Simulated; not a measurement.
Reaction (cleavage of the Si–Si bond): `O[SiH2][Si](F)(Cl)Cl` + acetic acid → `CC(=O)O[Si](F)(Cl)Cl` + silanol

Program: an electronic-structure code. Geometries: PBE0-D4/def2-TZVP. ΔE: electronic, gas phase. CCSD(T)/CBS adds triple-zeta CCSD(T) − MP2 to the extrapolated MP2 energy (def2 sets, frozen cores). Functionals use def2-TZVPP. B3LYP here is the variant with VWN-RPA as its local correlation; programs differ in this. One conformer a species, not always the lowest.

`O[SiH2][Si](F)(Cl)Cl`:

```xyz
9

O     1.283   -1.516    0.123
Si   -0.245   -0.914    0.213
Si   -0.096    1.349   -0.345
F     0.399    1.571   -1.837
Cl   -1.955    2.180   -0.199
Cl    1.183    2.366    0.870
H     1.429   -2.441    0.326
H    -1.179   -1.582   -0.734
H    -0.819   -1.012    1.583
```

`CC(=O)O`:

Cartesian coordinates in Å:
```
C 0.818 -0.217 -0.454
C -0.339 0.386 0.277
O -0.418 1.521 0.657
O -1.323 -0.511 0.473
H 1.212 -1.063 0.113
H 0.485 -0.601 -1.420
H 1.592 0.533 -0.595
H -2.027 -0.047 0.947
```

`CC(=O)O[Si](F)(Cl)Cl`:

Z-matrix (Å, degrees):
```
C
C 1 1.491
H 1 1.092 2 109.7
H 1 1.087 2 109.8 3 -121.5
H 1 1.092 2 109.4 3 117.3
O 2 1.194 1 126.7 3 123.0
O 2 1.366 1 111.5 3 -57.1
Si 7 1.645 2 122.8 1 -178.6
Cl 8 2.015 7 105.3 2 -177.2
F 8 1.572 7 110.6 2 -60.4
Cl 8 2.011 7 112.3 2 62.5
```

`O[SiH3]`:

Cartesian coordinates in Å:
```
O 0.539 1.150 -0.170
Si -0.291 -0.266 -0.028
H 1.431 1.183 0.178
H 0.397 -1.381 -0.735
H -1.616 -0.023 -0.643
H -0.460 -0.664 1.397
```

```json
{"level": "ωB97M-V", "ΔE (eV)": "-1.02"}
{"level": "B3LYP", "ΔE (eV)": "-0.91"}
{"level": "r2SCANh", "ΔE (eV)": "-0.95"}
{"level": "CCSD/def2-SVP", "ΔE (eV)": "-1.02"}
```

What does CCSD(T)/CBS give? (Best estimate.)

Computed: -1.01 eV. The listed levels differ from it by -0.01, 0.10, 0.06, -0.01 eV.

What do rigid-rotor, harmonic-oscillator terms from PBE0-D4/def2-TZVP frequencies (298.15 K, 1 bar) make of the CCSD(T)/CBS value? (An estimate is asked.)

The calculation gave: ΔZPE = -0.08 eV, ΔH = -1.09 eV, ΔS = -20 J/(mol·K), ΔG = -1.03 eV. Modes under 50 cm⁻¹ make the entropy rough.

Largest T1 diagnostic among the species: 0.015.

From PBE to PBE0 (25 % exact exchange), in def2-TZVPP and without D4, ΔE moves by −0.11 eV. In def2-TZVPP, CCSD(T) changes the Hartree–Fock value by +0.13 eV (the triples alone add +0.02 eV) and MP2 changes it by +0.08 eV.

CCSD(T)/CBS has its own doubt, a few kJ/mol and more with outer-core shells, so smaller differences from it don't rank the levels.

Wall times of runs on species here (6 to 11 atoms): PBE0-D4/def2-TZVPP single point (4 runs), 1 to 8.5 s each on 2 to 4 threads, plus one NVIDIA H100 GPU for one of the runs; B97M-V/def2-TZVPP single point (4 runs), 3.1 to 10 s each on 2 to 4 threads, plus one NVIDIA H100 GPU for one of the runs; CCSD(T)/def2-TZVPP single point (4 runs), 5.5 s to 4 min each on 2 to 4 threads, plus one NVIDIA H100 GPU for one of the runs; PBE0-D4/def2-TZVP vibrational analysis (4 runs), 22 s to 3.4 min each on 2 to 4 threads, plus one NVIDIA H100 GPU for one of the runs. The processor was AMD EPYC 7R13 (where recorded). Some hosts and some GPUs were shared with other jobs. The program was a development build.
